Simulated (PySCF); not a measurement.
Several orderings of computed values.

Each SMILES stands for a single optimised conformer of the isolated species, non-relativistic unless stated; the electronic structure was computed with PySCF and density fitting.

Dipoles, sizes and rotational constants follow the conformer. The torsions of the flexible species, by atom-mapped SMILES:
- `[N:1]#[C:2]/[CH:3]=[CH:4]\[CH2:5][SiH2:6]/[CH:7]=[CH:8]/[SiH3:9]`: C3–C4–C5–Si6 -101°, C4–C5–Si6–C7 59°, C5–Si6–C7–C8 52°
- `[GeH3:1][O:2][C:3]1=[CH:4][BH:5][CH:6]=[CH:7][CH:8]=[CH:9]1`: Ge1–O2–C3–C4 0°
- `[CH3:1][C:2]#[C:3][C:4]#[C:5][CH2:6][N:7]([SiH3:8])[SiH3:9]`: C5–C6–N7–Si8 -85°
- `[F:1][CH:2]([F:3])[C@:4]1([F:5])[CH2:6][O:7]1`: F1–C2–C4–F5 179°
- `[SiH3:1][N:2]([SiH3:3])[C@@:4]12[C@@H:5]3[C@H:6]4[C@@H:7]3[C@@H:8]1[C@@H:9]24`: Si1–N2–C4–C5 88°
- `[CH2:1]=[CH:2][O:3][Si@H:4]([PH2:5])[Br:6]`: C1–C2–O3–Si4 -13°, C2–O3–Si4–P5 -172°, H–P5–Si4–O3 43°, H–P5–Si4–O3 -51°

Problem. Rank by vertical ionisation energy, lowest first (ΔSCF B3LYP/def2-SVPD at PBE0-D3(BJ)/def2-SVP geometries).
A. `C1[SiH2][C@@H]1Cl`
B. `[GeH3][O]C1=CBC=CC=C1`
C. `CC#CC#CCN([SiH3])[SiH3]`
D. `N#C/C=C\C[SiH2]/C=C/[SiH3]`

Solution. C (8.40 eV), B (8.68 eV), A (9.07 eV), D (9.21 eV).

Problem. Rank by lowest singlet excitation, lowest first (TDDFT B3LYP/def2-SVPD at PBE0-D3(BJ)/def2-SVP geometries).
A. `C#C[Se]C#C`
B. `CC#CC#CCN([SiH3])[SiH3]`
C. `N#C/C=C\C[SiH2]/C=C/[SiH3]`
D. `FC(F)[C@]1(F)CO1`
E. `Cl[C@@H]1C[SiH2]1`
F. `[SiH3]N([SiH3])[C@@]12[C@@H]3[C@H]4[C@@H]3[C@@H]1[C@H]42`
G. `[BH3-][PH+](C)C`

Solution. A (4.29 eV), B (4.50 eV), C (5.21 eV), E (5.55 eV), F (5.65 eV), G (7.08 eV), D (8.21 eV).

Problem. Give the two extremes of that set as wavelengths.

Solution. `C#C[Se]C#C`: 289 nm; `FC(F)[C@]1(F)CO1`: 151 nm.

Problem. Rank by HOMO energy, highest first (B3LYP/def2-SVPD at PBE0-D3(BJ)/def2-SVP geometries).
A. `C=CO[Si@H](P)Br`
B. `[GeH3][O]C1=CBC=CC=C1`
C. `C(CN([SiH3])[SiH3])#CC#CC`
D. `[BH3-][PH+](C)C`
E. `[SiH3]N([SiH3])[C@@]12[C@@H]3[C@H]4[C@@H]3[C@@H]1[C@H]42`
F. `FC(F)[C@]1(F)CO1`

Solution. E (-6.44 eV), C (-6.68 eV), B (-6.83 eV), A (-7.02 eV), D (-7.94 eV), F (-8.92 eV).

Problem. By how much do the two ends of that ranking differ?

Solution. By 2.48 eV, between `[SiH3]N([SiH3])[C@@]12[C@@H]3[C@H]4[C@@H]3[C@@H]1[C@H]42` and `FC(F)[C@]1(F)CO1`.

Problem. Rank by smallest rotational constant, lowest first (PBE0-D3(BJ)/def2-SVP).
A. `[GeH3][O]C1=CBC=CC=C1`
B. `C1O[C@@]1(C(F)F)F`
C. `O=CC#CCF`
D. `CC#CC#CCN([SiH3])[SiH3]`
E. `[SiH3]N([SiH3])[C@@]12[C@@H]3[C@H]4[C@@H]3[C@@H]1[C@H]42`
F. `C=CO[Si@@H](Br)P`
G. `Cl[C@@H]1C[SiH2]1`
H. `[SiH3]/C=C/[SiH2]C/C=C\C#N`

Solution. D (0.374 GHz), A (0.454 GHz), H (0.568 GHz), F (0.702 GHz), E (0.766 GHz), C (1.197 GHz), B (1.866 GHz), G (2.365 GHz).

Problem. By how much do the two ends of that ranking differ?

Solution. By 1.991 GHz, between `Cl[C@@H]1C[SiH2]1` and `CC#CC#CCN([SiH3])[SiH3]`.

Problem. Rank by dipole moment, lowest first (B3LYP/def2-SVPD at PBE0-D3(BJ)/def2-SVP geometries).
A. `C[PH+](C)[BH3-]`
B. `C1BC=C([O][GeH3])C=CC=1`
C. `N#C/C=C\C[SiH2]/C=C/[SiH3]`
D. `FC(F)[C@]1(F)CO1`
E. `C=CO[Si@H](P)Br`
F. `C#C[Se]C#C`
G. `[SiH3]N([SiH3])[C@@]12[C@@H]3[C@H]4[C@@H]3[C@@H]1[C@H]42`
H. `CC#CC#CCN([SiH3])[SiH3]`

Solution. F (0.40 D), G (0.74 D), D (0.90 D), H (1.19 D), E (1.38 D), B (2.06 D), C (3.83 D), A (5.00 D).

Problem. Rank by HOMO–LUMO gap, highest first (B3LYP/def2-SVPD at PBE0-D3(BJ)/def2-SVP geometries).
A. `CC#CC#CCN([SiH3])[SiH3]`
B. `[GeH3][O]C1=CBC=CC=C1`
C. `Cl[C@@H]1C[SiH2]1`
D. `C([Se]C#C)#C`

Solution. C (6.33 eV), A (5.87 eV), D (5.53 eV), B (4.80 eV).

Wall times: TDDFT B3LYP/def2-SVPD (9 runs, 7 to 20 atoms), 8.3 s to 10 min each; PBE0-D3(BJ)/def2-SVP geometry optimisation (8 runs, 9 to 20 atoms), 15 s to 5.1 min each. They ran on one thread of Arm Neoverse N1 or Arm Neoverse V1 (where recorded). This isn't a like-for-like benchmark. Some hosts were shared with other jobs, which can slow a run.
